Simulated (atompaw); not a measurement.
**radium (Ra): PAW (atompaw) pseudisation with LDA (PW92), scalar-relativistic reference atom.**

- Element: radium
- Generator: atompaw 4.2.0.5
- Type: PAW
- Functional: LDA (PW92)
- Relativity: scalar-relativistic
- Frozen core: [Xe] 4f14 5d10
- Valence charge: 10
- Reference configuration: 6s2 6p6 6d0 7s2 7p0
- Partial waves: 6s (bound); 7s (bound); 6p (bound); 7p (bound, empty); 6d (bound, empty); 6d channel at 2.08 Ry
- Local potential: troulliermartins scheme with l = 3 at 0 Ry, radius 2.15 bohr
- Core correction: smooth core density matched at 1.65 bohr
- Augmentation charge: sinc compensation charge, radius 2.80 bohr; PAW radius 3.00 bohr; waves and projectors: bloechl

Poles of the logarithmic derivatives, all-electron (AE) and pseudo (PS). s: poles at -2.4, 3.4 (AE) and -2.4 (PS) Ry. p: poles at -0.8 (AE) and -0.8, -0.7 (PS) Ry. d: poles at 1.4 (AE) and 1.4, 4.2 (PS) Ry. Test radius 3.02 bohr.

- Cutoffs needed: 70 Ry and 90 Ry (the cutoffs (Ry, on a coarse ladder) from which the occupation-weighted sum of valence levels, in a spherical-Bessel basis at the reference potential, stays within 10 and 1 mRy of its value at 400 Ry)
- Ghost test: ghost states, extra bound levels that the all-electron valence spectrum of the same l lacks: s at -145.2 eV, p at -9.9 eV; a true bound ghost makes a file unfit for plane-wave use (spherical-Bessel basis up to 400 Ry, 20 bohr box)
- Lowest eigenvalue of the overlap operator: 0.00 (s channel)
- Overlap eigenvalues printed by atompaw (projector basis): 0.000175, 0.00764, 0.0165, 0.826, 1.03, 1.07
- Warning: the pseudo core plus compensation charge is negative at some radii, so no UPF file was written
- Share of each valence orbital outside the PAW sphere: 6s 2 %, 7s 88 %, 6p 11 %, 7p 97 %, 6d 71 %

Timing: the atompaw run behind this took 9.9 s of wall time on one thread (processor not recorded).
